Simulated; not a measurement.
The numbers below are computed, except where a source is named.
Spin polarisation of the 5f8 shell in Cm2+. Start: [Rn] 5f(up 4, down 4); electrons of 5f are moved from spin down to spin up, other shells keep equal spins. Code: a radial shooting solver on a logarithmic mesh with Libxc functionals. Model: scalar-relativistic Kohn-Sham, r2SCAN, spin-polarised, spherical densities, finite nucleus; meta-GGA in the generalised Kohn-Sham scheme; Fermi nuclear charge, rms radius of each element as measured or else 0.836 A^(1/3) + 0.57 fm.

| moment (Bohr magnetons) | E - E(0) (eV) | e(5f up) (eV) | e(5f down) (eV) | 6p down minus up (eV) |
|---|---|---|---|---|
| 0 | 0.000 | -16.573 | -16.573 | 0.000 |
| 1 | -0.184 | -16.926 | -16.190 | 0.422 |
| 2 | -0.737 | -17.249 | -15.775 | 0.846 |
| 3 | -1.660 | -17.541 | -15.326 | 1.273 |
| 4 | -2.954 | -17.803 | -14.841 | 1.705 |
| 5 | -4.624 | -18.032 | -14.318 | 2.144 |
| 6 | -6.672 | -18.228 | -13.753 | 2.595 |

At moment 6 the spin-polarisation energy is -6.672 eV and the 5f exchange splitting 4.476 eV, that is 0.746 eV per Bohr magneton; E = -I m^2/4 would give I = 0.741 eV.

Timing: 7 timed runs behind this took 0.22 to 0.27 s of wall time each (median 0.25 s), on one thread (processor not recorded).
